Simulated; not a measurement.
A set of 12 reactions (substitution), with CCSD(T)/CBS values in kJ/mol:

```
                                                                                                 reaction     ΔE
                                                                      `CC#CCC` + CH₃NH₂ → `CC#CNC` + `CC`   33.4
                                                                           `CCCBS` + HCl → `CCCCl` + `BS`   55.3
                                              `OC[CH2][InH2]` + `S[SiH2]S` → `OCS[SiH2]S` + `[CH3][InH2]`   23.4
                                                                `COC#N` + `FC1NCO1` → `CN1COC1F` + `N#CO`  -22.8
                                       `CN[Si](F)(F)F` + `O[SiH2][SeH]` → `C[Se][SiH2]O` + `N[Si](F)(F)F`  -31.2
`C[C@H]1C[Si@H]1Cl` + `C[N](C)[Hf]([OH])([Cl])[N](C)C` → `C[O][Hf]([Cl])([N](C)C)[N](C)C` + `Cl[SiH]1CC1`   50.9
                                                                        `OCC1CO1` + H–F → `FCC1CO1` + H₂O    6.0
                                                                `C/C=C/CCC` + `NCSS` → `CNCSS` + `C=CCCC`   35.5
                                                 `OC[CH2][GeH3]` + `B[AsH2]` → `B[AsH]CO` + `[CH3][GeH3]`   -0.1
                                                                      `C/C=C/CCC` + H–F → `CCCF` + `C=CC`   51.6
                                     `COC[SeH]` + `[OH][Sc]([Cl])[Cl]` → `C[O][Sc]([Cl])[Cl]` + `OC[SeH]`    7.3
                                                                 `N[CH](F)[GeH3]` + H₂S → `NC(F)S` + GeH₄   25.8
```

Gas-phase electronic energies from the program, PBE0-D4/def2-TZVP geometries. CBS: MP2 limit from def2 TZ/QZ plus the TZ coupled-cluster correction, frozen cores. This one scheme is used for every species. Double bonds are as drawn, so ΔE can hold a change between cis and trans. DFT in def2-TZVPP. Elements past krypton have def2 core potentials. For As, Ge, Hf, In, Sc, Se outer-core shells are correlated without core-valence functions, which leaves a few kJ/mol of doubt a bond. Scalar relativity is left out up to krypton. One conformer a species, not always the lowest. Close contacts that the SMILES don't draw, and that count in the energies: In···O 2.48 Å in `OC[CH2][InH2]`.

Question: Give the mean, mean absolute and largest difference (level minus CCSD(T)/CBS, kJ/mol) for: r2SCAN-D4, PBE0-D4, ωB97X-V, ωB97M-V, B2PLYP, PBE, r2SCAN, SCS-MP2/def2-TZVPP, CCSD/def2-TZVPP, CCSD(T)/def2-TZVPP, HF/def2-QZVPP, HF/CBS(def2), MP2/CBS(def2), CCSD/CBS(def2). (Estimate.)

Answer: the program gave:
```
             level  mean  mean absolute  largest
         r2SCAN-D4  -4.2            5.0    -13.4
           PBE0-D4  -3.2            4.3    -14.2
           ωB97X-V  -3.4            4.8    -15.4
           ωB97M-V  -2.6            3.6    -12.0
            B2PLYP  -4.4            5.6    -15.3
               PBE  -5.9            7.4    -17.3
            r2SCAN  -4.5            5.5    -16.2
SCS-MP2/def2-TZVPP  -1.3            1.8     -4.7
   CCSD/def2-TZVPP  -0.8            2.0     -6.9
CCSD(T)/def2-TZVPP  -0.9            1.6     -5.1
     HF/def2-QZVPP  -6.0           10.5    -33.4
      HF/CBS(def2)  -6.0           10.5    -33.4
     MP2/CBS(def2)   1.4            3.6     12.9
    CCSD/CBS(def2)   0.1            1.2     -3.4
```

The largest T1 diagnostic in the set is 0.015, for `C[O][Sc]([Cl])[Cl]` (customary mark 0.02).

CCSD(T)/CBS is a level of theory with its own doubt, and the functionals carry their triple-zeta basis error, so these figures describe this set and don't rank the functionals.

Wall times of runs on species here (2 to 25 atoms): PBE0-D4/def2-TZVPP single point (46 runs), 0.15 to 16 s each on 2 to 4 threads, plus one NVIDIA H100 GPU for 3 of the runs; wB97X-V/def2-TZVPP single point (46 runs), 0.4 to 27 s each on 2 to 4 threads, plus one NVIDIA H100 GPU for 3 of the runs; wB97M-V/def2-TZVPP single point (46 runs), 0.55 to 35 s each on 2 to 4 threads, plus one NVIDIA H100 GPU for 3 of the runs; CCSD(T)/def2-QZVPP single point (9 runs), 0.75 s to 4.8 min each on 2 threads, plus one NVIDIA H100 GPU for 2 of the runs; PBE0-D4/def2-TZVP relaxation (46 runs), 0.6 s to 5.1 min each on 2 to 4 threads, plus one NVIDIA H100 GPU for 4 of the runs; PBE0-D4/def2-TZVP vibrational analysis (32 runs), 0.8 s to 4.1 min each on 2 to 4 threads. They ran on various AMD EPYC, Arm Neoverse and Intel Xeon processors (where recorded). Some hosts and some GPUs were shared, so the times are rough. The program was a development build.
